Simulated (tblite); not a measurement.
C₈H₇S (doublet state).
SMILES with atom numbers: `[CH2:1][C:2]#[C:3][C:4](=[C:5]=[S:6])/[CH:7]=[CH:8]\[CH3:9]` (hydrogens: H10, H11 on C1; H12 on C7; H13 on C8; H14, H15, H16 on C9)

Geometry (GFN2-xTB, Å), atoms numbered from 1 in this order:
```
atom  x, y, z in Å
C1     4.1139   -0.2168    0.3367
C2     2.7960   -0.0461    0.2344
C3     1.5688    0.0766    0.1671
C4     0.1923    0.2277    0.1001
C5    -0.2202    1.1983   -0.7250
S6    -0.4698    2.4189   -1.6569
C7    -0.6513   -0.6433    0.9088
C8    -1.9800   -0.7156    0.8621
C9    -2.8576    0.0808   -0.0405
H10    4.7932    0.3889   -0.2360
H11    4.5275   -0.9621    0.9928
H12   -0.0955   -1.2724    1.5897
H13   -2.4787   -1.4019    1.5326
H14   -3.8104   -0.4204   -0.1930
H15   -2.3786    0.2329   -1.0072
H16   -3.0571    1.0635    0.3904
```

Structure optimised with GFN2-xTB, isolated species. This method treats the open shell by occupation alone, without spin polarisation.

Take the most abundant isotopes and a rigid rotor. The values belong to one conformer with, in the numbering `[CH2:1][C:2]#[C:3][C:4](=[C:5]=[S:6])/[CH:7]=[CH:8]\[CH3:9]`, C3–C4–C7–C8 -173°.

Q: What are A, B and C (MHz)?

A: Ia = 288.31, Ib = 574.75, Ic = 858.25 u·Å²; 505379 MHz·u·Å²/I gives A = 1753, B = 879.3, C = 588.8 MHz.

Q: What kind of rotor is it?

A: An asymmetric top; Ray's κ = -0.501.

Q: What does the inertial defect say?

A: Not planar: Δ = Ic − Ia − Ib = -4.81 u·Å². For a rigid frame Δ = −2 Σ m c², so Σ m c² = 2.40 u·Å² lies off the ab plane: 1.77 from hydrogen and 0.63 from heavier atoms. The atom farthest from that plane is 0.82 Å away.

Q: Give the other two planar moments, Paa and Pbb, and the rms extents of the mass along the axes.

A: Paa = Σ m a² = (Ib + Ic − Ia)/2 = 572.35 and Pbb = Σ m b² = (Ia + Ic − Ib)/2 = 285.90 u·Å². With the mass M = 135.03 u, the rms extents √(P/M) along a, b and c are 2.06, 1.46, 0.13 Å.

Q: List the rotational levels J(Ka,Kc) to J = 3 (K).

A: Above 0(0,0), as E/k:
J = 1: 1(0,1) 0.070, 1(1,1) 0.112, 1(1,0) 0.126
J = 2: 2(0,2) 0.208, 2(1,2) 0.239, 2(1,1) 0.281, 2(2,1) 0.407, 2(2,0) 0.410
J = 3: 3(0,3) 0.409, 3(1,3) 0.428, 3(1,2) 0.511, 3(2,2) 0.618, 3(2,1) 0.632, 3(3,1) 0.865, 3(3,0) 0.865

Q: Estimate the classical rotational partition function at 10 K, 50 K and 500 K.

A: Point group C1, symmetry number σ = 1; q = (√π/σ)·√((kT/h)³/(ABC)), k/h = 20836.6 MHz/K: 5600 at 10 K, 62600 at 50 K, 1980000 at 500 K.

For this open shell read J as N, the rotation without spin; fine and hyperfine splittings come on top. Its GFN2-xTB frequencies are all real (lowest 20 cm⁻¹). These are rigid-rotor constants of the computed structure; measured ground-state constants (B0) also hold zero-point vibration.

Wall time of the runs with 16 atoms in the input: GFN2-xTB harmonic vibrations run, 0.62 s; GFN2-xTB geometry optimisation, 1.2 s. They ran on one thread of Arm Neoverse V1. Each time covers all that its run computed. The hosts were shared with other jobs, which can slow a run.
